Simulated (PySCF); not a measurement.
fluoronium with 1 HF (F2H3), SMILES F.[FH2+] (of its parts, which are bonded in the computed structure), charge +1, multiplicity 1. Geometry: ωB97X-D3(BJ)/def2-TZVP.

PySCF 2.14.0 with TDA-PBE/def2-TZVPD puts the lowest singlet excitations at 11.23, 11.67, 11.88, 12.29, 12.68, 12.71 eV.

Problem. What are the lowest excitation roots from ADC(2)/aug-cc-pVDZ in PySCF? (The exact figures need the calculation; the answer reports its results.)

Solution. 12.49, 12.77, 13.14, 13.81, 15.24, 15.81 eV. S1 differs by 1.26 eV (second minus first; roots are paired by order, and the bases may differ).
